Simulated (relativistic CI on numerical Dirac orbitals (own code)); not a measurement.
# Sensitivity of the levels of Bh48+ to α and to the nuclear radius

Method of calculation: Dirac-Coulomb-Breit CI, KLI orbitals optimised for each configuration, derivatives by finite differences, unscaled Slater integrals, QED left out (own radial code, finite nucleus).

CI space (outside the closed core [Ar] 3d10 4s2): 4p6 4d10 4f13, 4p6 4d9 4f14, 4p6 4d10 4f12 5s, 4p6 4d10 4f11 5s2, 4p6 4d10 4f12 5p, 4p5 4d10 4f14, 4p6 4d9 4f13 5s, 4p6 4d10 4f12 5d. Levels of other configurations are missing.

With x = (α/α₀)² − 1 an excitation energy changes as ω = ω₀ + qx; K = 2q/ω₀ is the relative enhancement. Terms are leading LS components, so labels can repeat. The field-shift factor is F = δν/δ⟨r²⟩ for the transition from the lowest level.

Lowest level 4p6 4d10 4f13 2F°_7/2.

| Level | ω₀ (cm⁻¹) | q (cm⁻¹) | K | F (GHz/fm²) |
| --- | --- | --- | --- | --- |
| 4p6 4d10 4f13 2F°_5/2 | 234869 | 215600 | 1.84 | 63.1 |
| 4p6 4d10 4f12 5s 4H_13/2 | 2950992 | -3.922e+06 | -2.66 | 21300 |
| 4p6 4d10 4f12 5s 2H_11/2 | 2968366 | -3.911e+06 | -2.64 | 21300 |
| 4p6 4d10 4f12 5s 4F_9/2 | 2971180 | -3.921e+06 | -2.64 | 21300 |
| 4p6 4d10 4f12 5s 2F_7/2 | 2982392 | -3.914e+06 | -2.62 | 21300 |
| 4p6 4d10 4f12 5s 2D_5/2 | 3037769 | -3.915e+06 | -2.58 | 21300 |
| 4p6 4d10 4f12 5s 2D_3/2 | 3041430 | -3.91e+06 | -2.57 | 21300 |
| 4p6 4d10 4f12 5s 4P_1/2 | 3142505 | -3.905e+06 | -2.49 | 21300 |
| 4p6 4d10 4f12 5s 4H_11/2 | 3185745 | -3.702e+06 | -2.32 | 21400 |
| 4p6 4d10 4f12 5s 4H_9/2 | 3186790 | -3.702e+06 | -2.32 | 21400 |
| 4p6 4d10 4f12 5s 4F_7/2 | 3204409 | -3.703e+06 | -2.31 | 21400 |
| 4p6 4d10 4f12 5s 2G_9/2 | 3208836 | -3.7e+06 | -2.31 | 21300 |
| 4p6 4d10 4f12 5s 4F_5/2 | 3215837 | -3.698e+06 | -2.3 | 21400 |

At this charge energies of transitions that change n are usually good to better than 1 %, and those within a shell (Δn = 0) to a few per cent.
